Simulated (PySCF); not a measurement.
Several orderings of computed values.

Species are written as SMILES; each is one conformer at its optimised geometry, gas phase, non-relativistic unless stated. Electronic properties by PySCF.

The conformers computed, where there is a choice (atom-mapped SMILES and torsion angles):
- `[CH2:1]=[N:2][c:3]1[cH:4][cH:5][cH:6][cH:7][cH:8]1`: C1–N2–C3–C4 48°
- `[SiH3:1][N:2]([SiH3:3])[P:4]1[CH2:5][CH2:6][CH2:7]1`: Si1–N2–P4–C5 -137°
- `[CH3:1][S:2][SiH:3]1[NH:4][SiH2:5][NH:6]1`: C1–S2–Si3–N4 46°
- `[CH2:1]=[CH:2][c:3]1[cH:4][cH:5][cH:6][cH:7][n:8]1`: C1–C2–C3–C4 180°

Question: Rank by HOMO–LUMO gap, lowest first (CAM-B3LYP/def2-SVPD at GFN2-xTB geometries).
A. `C=Nc1ccccc1`
B. `N#C[C@@H]1[C@H]2C[C@@H]3[C@H]2[C@H]13`
C. `Cc1nc(F)c(Cl)[nH]1`
D. `FC=C(F)F`
E. `FC1=CCC=C1`
F. `[SiH3]N([SiH3])P1CCC1`

Answer: A (7.76 eV), F (8.01 eV), E (8.29 eV), C (8.75 eV), D (10.34 eV), B (10.53 eV).

Question: Rank by lowest triplet excitation (Tamm–Dancoff), lowest first (TDA CAM-B3LYP/def2-SVPD at GFN2-xTB geometries).
A. `C=Nc1ccccc1`
B. `Cc1nc(F)c(Cl)[nH]1`
C. `FC1=CCC=C1`
D. `CS[SiH]1N[SiH2]N1`
E. `FC=C(F)F`
F. `C1[C@@H]2[C@H]3[C@@H]2[C@H](C#N)[C@@H]13`

Answer: C (3.18 eV), A (3.37 eV), B (4.19 eV), E (4.53 eV), D (5.42 eV), F (6.42 eV).

Question: Rank by electronic spatial extent ⟨r²⟩ about the centre of nuclear charge, highest first (CAM-B3LYP/def2-SVPD at GFN2-xTB geometries).
A. `C=Nc1ccccc1`
B. `N#C[C@@H]1[C@H]2C[C@@H]3[C@H]2[C@H]13`
C. `[SiH2]1N[SiH](SC)N1`
D. `C1(=CCC=C1)F`

Answer: C (1107 bohr²), A (925 bohr²), B (818 bohr²), D (494 bohr²).

Question: Rank by static isotropic polarisability, lowest first (CAM-B3LYP/def2-SVPD at GFN2-xTB geometries).
A. `FC=C(F)F`
B. `c1cccc(N=C)c1`
C. `CC1=NC(F)=C(Cl)N1`
D. `FC1=CCC=C1`
E. `CS[SiH]1N[SiH2]N1`
F. `[SiH3]N([SiH3])P1CCC1`

Answer: A (28.3 au), D (55.1 au), C (73.9 au), B (89.1 au), E (93.9 au), F (115.2 au).

Question: Rank by lowest singlet excitation, highest first (TDDFT CAM-B3LYP/def2-SVPD at GFN2-xTB geometries).
A. `FC1=CCC=C1`
B. `Cc1nc(F)c(Cl)[nH]1`
C. `C=Cc1ccccn1`
D. `C=Nc1ccccc1`
E. `[SiH3]N([SiH3])P1CCC1`
F. `N#C[C@@H]1[C@H]2C[C@@H]3[C@H]2[C@H]13`
G. `FC=C(F)F`

Answer: F (7.58 eV), G (6.68 eV), B (5.80 eV), A (5.25 eV), E (4.90 eV), C (4.71 eV), D (4.26 eV).

Question: Rank by dipole moment, highest first (CAM-B3LYP/def2-SVPD at GFN2-xTB geometries).
A. `CS[SiH]1N[SiH2]N1`
B. `C1C=CC(F)=C1`
C. `Cc1nc(F)c(Cl)[nH]1`
D. `c1ccccc1N=C`
E. `[C@H]12[C@H]([C@H]3[C@@H]2[C@H]3C1)C#N`
F. `[SiH3]N([SiH3])P1CCC1`

Answer: C (4.68 D), E (4.44 D), B (2.13 D), A (1.88 D), D (1.47 D), F (1.04 D).

Q: Give the two extremes of that set in atomic units.

A: `[SiH3]N([SiH3])P1CCC1`: 0.41 au; `Cc1nc(F)c(Cl)[nH]1`: 1.84 au.

Time and hardware: 8 timed runs behind this (TDDFT CAM-B3LYP/def2-SVPD; inputs of 6 to 19 atoms) took 6.7 to 97 s of wall time each (median 50 s), on one thread of various Arm Neoverse and Intel Xeon processors (where recorded). Some hosts were shared, so the times are rough.
